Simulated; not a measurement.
Consider the cleavage of the B–In bond: `[BH2][InH][F]` + `FC([SiH3])S` → `BSC(F)[SiH3]` + `[F][InH2]`.

Isolated molecules relaxed with PBE0-D4/def2-TZVP; ΔE leaves out vibrations. CCSD(T)/CBS is the MP2 limit (def2-TZVPP, def2-QZVPP) plus CCSD(T) − MP2 in def2-TZVPP, frozen cores. Elements past krypton have def2 core potentials. For In outer-core shells are correlated without core-valence functions, which leaves a few kJ/mol of doubt a bond. Each species was taken in one conformer, which may not be the lowest.

| species | HF/def2-TZVPP energy (Eh) |
| --- | --- |
| `[BH2][InH][F]` | -315.11387 |
| `FC([SiH3])S` | -826.74322 |
| `BSC(F)[SiH3]` | -852.02911 |
| `[F][InH2]` | -289.86485 |

(1) Work out ΔE.

Largest T1 diagnostic among the species: 0.016.

Results:

(1) ΔE = (-852.02911) + (-289.86485) − (-315.11387) − (-826.74322) = -0.03687 Eh = -96.8 kJ/mol. CCSD(T)/CBS gives -101.1 kJ/mol.

Leaving LDA and LC-ωPBE aside and taking each functional with its dispersion term where it has one, the values, not all of them listed here, spread over 13.0 kJ/mol, from B97M-V to ωB97X-V. LDA lies −9.9 kJ/mol from PBE without D4. In def2-TZVPP, CCSD(T) changes the Hartree–Fock value by −5.9 kJ/mol (the triples alone add −4.0 kJ/mol) and MP2 changes it by −8.1 kJ/mol. The D4 term adds −3.1 kJ/mol with B3LYP and −1.8 kJ/mol with PBE0; it sums over pairs of atoms, weighted by their polarisabilities, and B3LYP, whose exchange is more repulsive, gets the larger term.

B3LYP here is the variant with VWN-RPA as its local correlation; programs differ in this.

Wall times of runs on species here (4 to 11 atoms): PBE0-D4/def2-TZVPP single point (4 runs), 0.9 to 3.6 s each; B97M-V/def2-TZVPP single point (4 runs), 2.1 to 12 s each; PBE0-D4/def2-TZVP relaxation (4 runs), 6 to 64 s each; PBE0-D4/def2-TZVP vibrational analysis (4 runs), 18 s to 2.7 min each. They ran on 2 to 4 threads of various Arm Neoverse and Intel Xeon processors (where recorded). Some hosts were shared, and the program was a development build.
